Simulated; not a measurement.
Consider the substitution at a C–O bond: `BO[CH2][GeH3]` + HCl → `Cl[CH2][GeH3]` + `BO`.

Gas-phase electronic energies from the program, PBE0-D4/def2-TZVP geometries. CCSD(T)/CBS adds triple-zeta CCSD(T) − MP2 to the extrapolated MP2 energy (def2 sets, frozen cores). This one scheme is used for every species. DFT in def2-TZVPP. B3LYP here is the variant with VWN-RPA as its local correlation; programs differ in this. For Ge outer-core shells are correlated without core-valence functions, which leaves a few kJ/mol of doubt a bond. Scalar relativity is left out up to krypton. Each species was taken in one conformer, which may not be the lowest.

Is it downhill or uphill in electronic energy at CCSD(T)/CBS, and by how much? (Best estimate.)

The calculation gave: Downhill: ΔE = -30.2 kJ/mol.

What do these levels give: PBE-D4, r2SCAN-D4, ωB97X-V, PBE0, B3LYP, HF/def2-TZVPP, MP2/def2-TZVPP, SCS-MP2/def2-TZVPP, MP2/def2-QZVPP, SCS-MP2/def2-QZVPP, HF/CBS(def2), MP2/CBS(def2)? (Estimate.)

Computed: PBE-D4 -27.3, r2SCAN-D4 -27.7, ωB97X-V -27.1, PBE0 -30.1, B3LYP -26.6, HF/def2-TZVPP -28.9, MP2/def2-TZVPP -31.7, SCS-MP2/def2-TZVPP -29.7, MP2/def2-QZVPP -34.3, SCS-MP2/def2-QZVPP -32.4, HF/CBS(def2) -29.0, MP2/CBS(def2) -36.2 kJ/mol.

Largest T1 diagnostic among the species: 0.014.

Wall-clock times of runs on species here (2 to 11 atoms): PBE-D4/def2-TZVPP single point (4 runs), 0.25 to 2.8 s each; CCSD(T)/def2-TZVPP single point (4 runs), 0.25 s to 2.9 min each. They ran on 2 to 4 threads of Arm Neoverse V1 (where recorded). Some hosts were shared with other jobs. The program was a development build.
